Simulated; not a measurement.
Reaction (ligand exchange at the Si–C bond): `CC([SiH3])CCl` + `FBN[SiH3]` → `FBN([SiH3])[SiH3]` + `CCCCl`

Computed with an electronic-structure code on PBE0-D4/def2-TZVP structures; ΔE is electronic, products minus reactants. CCSD(T)/CBS adds triple-zeta CCSD(T) − MP2 to the extrapolated MP2 energy (def2 sets, frozen cores). Functionals use def2-TZVPP. B3LYP here is the variant with VWN-RPA as its local correlation; programs differ in this. Each species was taken in one conformer, which may not be the lowest.

(1) Is it downhill or uphill in electronic energy at CCSD(T)/CBS, and by how much? (An estimate is asked.)

(2) What do these levels give: B3LYP-D4, ωB97X-V, PBE0, SCS-MP2/def2-TZVPP, MP2/def2-QZVPP, CCSD/CBS(def2)? (Best estimate.)

Largest T1 diagnostic among the species: 0.012.

## Answers

(1) The calculation gave: Downhill: ΔE = -58.1 kJ/mol.

(2) The program gave: B3LYP-D4 -56.4, ωB97X-V -56.7, PBE0 -52.1, SCS-MP2/def2-TZVPP -61.1, MP2/def2-QZVPP -58.9, CCSD/CBS(def2) -59.6 kJ/mol.

From PBE to PBE0 (25 % exact exchange), in def2-TZVPP and without D4, ΔE moves by −4.2 kJ/mol. In def2-TZVPP, CCSD(T) changes the Hartree–Fock value by +10.7 kJ/mol (the triples alone add +1.5 kJ/mol) and MP2 changes it by +10.3 kJ/mol.

Wall times of runs on species here (9 to 14 atoms): PBE0-D4/def2-TZVPP single point (4 runs), 1.6 to 4.2 s each; CCSD(T)/def2-TZVPP single point (4 runs), 27 s to 11 min each. They ran on 2 to 4 threads of various Arm Neoverse and Intel Xeon processors (where recorded). Some hosts were shared with other jobs. The program was a development build.
